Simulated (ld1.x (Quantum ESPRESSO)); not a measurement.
## Scattering properties, ultrasoft potential for terbium

terbium, ultrasoft, made with ld1.x (Quantum ESPRESSO) 7.5 (PBE, scalar-relativistic). Core [Xe] 4f8, reference 5d1 6s0 6p0 (charge +2). Waves: 6s (bound, empty): rcut 1.05, rcutus 1.40 bohr; 6s channel at 1.35 Ry: rcut 1.05, rcutus 1.40 bohr; 6p (bound, empty): rcut 2.25, rcutus 2.85 bohr; 6p channel at 0.05 Ry: rcut 2.25, rcutus 2.85 bohr; 5d (bound): rcut 2.80, rcutus 3.40 bohr; 5d channel at 0.9 Ry: rcut 2.80, rcutus 3.40 bohr. Local part: all-electron potential smoothed inside 1.20 bohr (lloc = -1). Core correction: Bessel-smoothed model core inside 1.35 bohr. Augmentation charge: built from norm-conserving waves at rcut, not smoothed further.

The phase is arctan(r·u′/u) with u = r·R(r), unwrapped; energies in Ry, scanned from -3 to 5 Ry. A pole is an energy at which the radial function vanishes at the test radius. The pseudo phase is shifted by a multiple of π to meet the all-electron one at the reference energy, and phase errors are pseudo minus all-electron; the curves can meet again beyond the range given. Levels narrower than the energy grid can be missing from the lists of poles.

Q: For each channel, where are the poles, and over which energies does the pseudopotential scatter like the atom?

A:

```
channel  radius (bohr)  reference energy (Ry)  poles, all-electron      poles, pseudo  unbroken range about the reference energy with phases within 0.05 rad  phase error 1 Ry above the reference energy (rad)
      s           3.69                  -1.12          -0.27, 4.30        -0.27, 4.30                                                        the whole range                                             +0.000
      p           3.69                  -0.80                 0.60         0.57, 4.98                                                            -2.9 to 1.5                                             -0.000
      d           3.69                  -1.12          -0.91, 2.22  -0.89, 2.92, 4.08                                                           -1.2 to -0.6                                             +0.149
```

A Bessel basis up to 400 Ry misses an occupied level by 0.52 Ry, so cutoffs and ghosts were not judged. Its overlap operator is not positive definite in a basis up to 400 Ry (lowest eigenvalue p -0.39), so the file is unfit for use: the generalised eigenproblem breaks down once the basis is large enough, and its test numbers describe a broken file. The 6s radius (1.05 bohr) lies inside the outermost node of the all-electron wave (1.56 bohr), which a nodeless pseudo-wave cannot match soundly.

Phases in the p channel:

| E (Ry) | all-electron | pseudo |
| --- | --- | --- |
| -3.00 | 1.448 | 1.368 |
| -2.76 | 1.378 | 1.353 |
| -2.52 | 1.352 | 1.335 |
| -2.28 | 1.327 | 1.312 |
| -2.04 | 1.295 | 1.282 |
| -1.80 | 1.252 | 1.239 |
| -1.56 | 1.187 | 1.173 |
| -1.32 | 1.077 | 1.062 |
| -1.08 | 0.847 | 0.835 |
| -0.84 | 0.245 | 0.244 |
| -0.60 | -0.718 | -0.734 |
| -0.36 | -1.179 | -1.193 |
| -0.12 | -1.366 | -1.367 |
| 0.12 | -1.463 | -1.463 |
| 0.36 | -1.526 | -1.528 |
| 0.60 | -1.571 | -1.577 |
| 0.84 | -1.609 | -1.621 |
| 1.08 | -1.644 | -1.664 |
| 1.32 | -1.680 | -1.714 |
| 1.56 | -1.721 | -1.780 |
| 1.80 | -1.773 | -1.887 |
| 2.04 | -1.850 | -2.117 |
| 2.28 | -1.985 | -2.820 |
| 2.52 | -2.294 | -3.917 |
| 2.76 | -3.145 | -4.314 |
| 3.00 | -4.013 | -4.463 |
| 3.24 | -4.329 | -4.540 |
| 3.48 | -4.464 | -4.588 |
| 3.72 | -4.538 | -4.621 |
| 3.96 | -4.585 | -4.646 |
| 4.20 | -4.618 | -4.666 |
| 4.44 | -4.644 | -4.682 |
| 4.68 | -4.665 | -4.697 |
| 4.92 | -4.682 | -4.710 |

Run time: the run behind this took 2.5 s of wall time on one thread (processor not recorded).
